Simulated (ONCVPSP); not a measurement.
# Pa: what ONCVPSP 4.0.1 does with a changed input

Command:

```bash
oncvpsp.x < Pa.dat > Pa.out
```

Input:

```
# ATOM AND REFERENCE CONFIGURATION
# atsym  z   nc   nv     iexc    psfile
  Pa 91.00   13    6        4      upf
#
#   n    l    f
    1    0    2.00
    2    0    2.00
    2    1    6.00
    3    0    2.00
    3    1    6.00
    3    2   10.00
    4    0    2.00
    4    1    6.00
    4    2   10.00
    4    3   14.00
    5    0    2.00
    5    1    6.00
    5    2   10.00
    5    3    2.00
    6    0    2.00
    6    1    6.00
    6    2    1.00
    7    0    1.75
    7    1    0.00
#
# PSEUDOPOTENTIAL AND OPTIMIZATION
# lmax
    3
#
#   l,   rc,      ep,       ncon, nbas, qcut
    0    2.20    0.00    4    9    4.20
    1    2.55    0.00    4    8    6.50
    2    3.65    0.00    4    8    3.60
    3    1.45    0.00    3    7    7.60
#
# LOCAL POTENTIAL
# lloc, lpopt,  rc(5),   dvloc0
    4    5    1.25    6.00
#
# VANDERBILT-KLEINMAN-BYLANDER PROJECTORs
# l, nproj, debl
    0    2    1.90
    1    2    2.50
    2    2    3.40
    3    2    1.70
#
# MODEL CORE CHARGE
# icmod, fcfact, rcfact
    3    4.25    1.40
#
# LOG DERIVATIVE ANALYSIS
# epsh1, epsh2, depsh
   -3.00    5.00    0.02
#
# OUTPUT GRID
# rlmax, drl
    6.00    0.01
#
# TEST CONFIGURATIONS
# ncnf
    4
# nvcnf
#   n    l    f
    6
    5    3    2.00
    6    0    2.00
    6    1    6.00
    6    2    1.00
    7    0    2.00
    7    1    0.00
#
    6
    5    3    2.00
    6    0    2.00
    6    1    6.00
    6    2    1.00
    7    0    1.00
    7    1    0.00
#
    6
    5    3    2.00
    6    0    2.00
    6    1    6.00
    6    2    1.00
    7    0    0.00
    7    1    0.00
#
    6
    5    3    2.00
    6    0    2.00
    6    1    6.00
    6    2    1.00
    7    0    0.00
    7    1    1.00
#
```

This is an input that runs to its end, with one change: occupation of the last valence shell set to 0.00. The unchanged file is no sound one. Note: ghosts flagged at negative energy: s at -38.6 eV; GHOST(+) flagged for p at 69.9 eV, d at 142.1 eV. A true bound ghost makes a file unfit for plane-wave use.

Q: How does the run end?

A: The program refuses the input: "test_data: f <= 0.0, reference configuration line 19".

```
ONCVPSP  (Optimized Norm-Conservinng Vanderbilt PSeudopotential)
scalar-relativistic version 4.0.1

test_data: f <= 0.0, reference configuration line  19
ERROR: test_data found   1 ERROR; stopping
```
